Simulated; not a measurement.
The numbers below are computed, except where a source is named.
All-electron atom: the nobelium ion No64+ in [Kr] 4d2 (the NIST ground configuration).

Code: a radial shooting solver on a logarithmic mesh with Libxc functionals. Model: Dirac Kohn-Sham, PBE, spin-unpolarised, spherical densities, finite nucleus; open shells fill j = l - 1/2 first; Fermi nuclear charge, rms radius 5.9 fm (estimated from 0.836 A^(1/3) + 0.57 fm).

Energy parts (eV):
| part | energy |
|---|---|
| total | -906037.06 |
| kinetic | 1210828.07 |
| electron-nucleus | -2259823.70 |
| Hartree | 154420.85 |
| exchange-correlation | -11462.27 |

Orbitals (lengths in bohr, moments of r in powers of bohr; r(max) is where P^2 peaks):
orbital,occ.,eigenvalue (eV),<r>,<r^4>,r(max),<r^2>
1s1/2,2,-153379.0,0.01162,1.109e-07,0.006636,0.0001930
2s1/2,2,-32972.46,0.04780,0.00001412,0.04113,0.002784
2p1/2,2,-32093.92,0.03801,7.744e-06,0.02830,0.001863
2p3/2,4,-25598.41,0.04967,0.00001784,0.03862,0.003010
3s1/2,2,-11324.64,0.1239,0.0004759,0.1163,0.01771
3p1/2,2,-10925.37,0.1154,0.0003916,0.1067,0.01566
3p3/2,4,-9341.053,0.1351,0.0006970,0.1264,0.02122
3d3/2,4,-8735.567,0.1156,0.0004210,0.09616,0.01562
3d5/2,6,-8432.282,0.1212,0.0004915,0.1012,0.01704
4s1/2,2,-5362.064,0.2492,0.006878,0.2469,0.07018
4p1/2,2,-5180.672,0.2436,0.006518,0.2407,0.06767
4p3/2,4,-4642.931,0.2724,0.009983,0.2716,0.08427
4d3/2,2,-4373.477,0.2588,0.008634,0.2543,0.07688
4d5/2,0,-4268.844,0.2663,0.009582,0.2621,0.08120

The highest occupied level is 4d3/2 at -4373.5 eV. Summed over all electrons, <r^2> = 1.105 bohr^2, which gives a Langevin (diamagnetic) susceptibility term of -0.875 x 10^-6 cm^3/mol. The electron density at the nucleus is 1.449e+07 e/bohr^3.

Cost: the calculation behind this took 0.1 s of wall time on one thread (processor not recorded).
